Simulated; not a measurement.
Effect of the nuclear size on the astatine ion At3+, [Hg] 6p2. Method: Dirac Kohn-Sham, exchange-only LDA, spin-unpolarised, spherical densities, finite nucleus; open shells are shared between the two j in proportion to 2j + 1; Fermi nuclear charge, rms radius 5.5391 fm; computed with a radial shooting solver on a logarithmic mesh with Libxc functionals. The rms radius is varied about that value; shifts are against it.

rms radius (fm) = 4.7027: total energy shift (eV) -49.4; density at nucleus (e/bohr^3) 3.768e+06; 1s1/2 shift (meV) -19500; 2s1/2 shift (meV) -3060; 5p1/2 shift (meV) 0.296; 6s1/2 shift (meV) -6.24; 6p1/2 shift (meV) 0.488; 6p3/2 shift (meV) 0.860; 7s1/2 (empty) shift (meV) -1.48
rms radius (fm) = 4.9907: total energy shift (eV) -32.9; density at nucleus (e/bohr^3) 3.664e+06; 1s1/2 shift (meV) -13000; 2s1/2 shift (meV) -2030; 5p1/2 shift (meV) 0.196; 6s1/2 shift (meV) -4.15; 6p1/2 shift (meV) 0.325; 6p3/2 shift (meV) 0.573; 7s1/2 (empty) shift (meV) -0.987
rms radius (fm) = 5.5391: total energy shift (eV) 0; density at nucleus (e/bohr^3) 3.489e+06; 1s1/2 shift (meV) 0.000; 2s1/2 shift (meV) 0.000; 5p1/2 shift (meV) 0.000; 6s1/2 shift (meV) 0.000; 6p1/2 shift (meV) 0.000; 6p3/2 shift (meV) 0.000; 7s1/2 (empty) shift (meV) 0.000
rms radius (fm) = 5.7219: total energy shift (eV) 11.4; density at nucleus (e/bohr^3) 3.436e+06; 1s1/2 shift (meV) 4490; 2s1/2 shift (meV) 703; 5p1/2 shift (meV) -0.066; 6s1/2 shift (meV) 1.44; 6p1/2 shift (meV) -0.112; 6p3/2 shift (meV) -0.198; 7s1/2 (empty) shift (meV) 0.341
rms radius (fm) = 6.5915: total energy shift (eV) 68.0; density at nucleus (e/bohr^3) 3.214e+06; 1s1/2 shift (meV) 26900; 2s1/2 shift (meV) 4210; 5p1/2 shift (meV) -0.386; 6s1/2 shift (meV) 8.59; 6p1/2 shift (meV) -0.669; 6p3/2 shift (meV) -1.18; 7s1/2 (empty) shift (meV) 2.04

Slopes of the eigenvalues against <r^2> in GHz/fm^2, as finite differences over the two radii next to the reference (eigenvalue slopes, not the field-shift constants of lines): 1s1/2 540000, 2s1/2 84500, 5p1/2 -8.08, 6s1/2 173, 6p1/2 -13.5, 6p3/2 -23.8, 7s1/2 (empty) 41.0.

Time and hardware: 5 timed runs behind this needed 0.16 to 0.17 s of wall time each (median 0.16 s), on one thread (processor not recorded).
